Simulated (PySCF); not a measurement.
RuCp(CO)2(CF3), C8H5F3O2Ru (singlet state).
Structure used (PBE0-D3(BJ)/def2-SVP), in Å, numbered top down from 1:
```
atom  x, y, z in Å
Ru1    0.1496    0.2646   -0.4168
C2    -0.5158   -0.8901    1.4112
C3    -1.1769    0.3676    1.4038
C4    -0.1731    1.3894    1.5331
C5     1.0899    0.7582    1.5943
C6     0.8835   -0.6619    1.5029
H7    -0.9963   -1.8621    1.3128
H8    -2.2526    0.5247    1.3556
H9    -0.3563    2.4618    1.5813
H10    2.0523    1.2572    1.6976
H11    1.6553   -1.4284    1.5426
C12    1.6986    0.2492   -1.4538
O13    2.6766    0.2480   -2.0489
C14   -0.6996    1.4545   -1.5734
O15   -1.2352    2.2116   -2.2446
C16   -0.5699   -1.2789   -1.5729
F17    0.0139   -2.4573   -1.2554
F18   -0.4124   -1.1428   -2.9044
F19   -1.8945   -1.4716   -1.3805
```

The closed-shell ground state was solved at several levels (PySCF, density fitting, gas phase). Atoms past krypton carry effective core potentials; spin–orbit coupling is left out.

```tsv
level	basis functions	HOMO (eV)	LUMO (eV)	gap (eV)	dipole (D)
PBE0/pcSseg-1 (def2-TZVP on Ru)	286	-7.32	-1.15	6.17	5.10
B3LYP/pcSseg-1 (def2-TZVP on Ru)	286	-7.09	-1.38	5.71	5.09
```

Task: Estimate the row for PBE0/def2-SVPD, a basis of 349 functions; the other rows only guide the guess.

Result: HOMO -7.37 eV, LUMO -1.20 eV, gap 6.17 eV, dipole 5.24 D.

Task: How far do the dipole and the HOMO energy spread over the levels?

Result: The dipole runs from 5.09 to 5.24 D (mean 5.14 D) and the HOMO from -7.37 to -7.09 eV.

Wall times with 19 atoms in the input: B3LYP/pcSseg-1 Ru:def2-TZVP NMR shielding, 30 s; PBE0/pcSseg-1 Ru:def2-TZVP NMR shielding, 38 s; TDDFT PBE0/def2-SVPD, 67 s. They ran on 2 threads of AMD EPYC 9R45. Each time covers all that its run computed. The hosts were shared with other jobs.
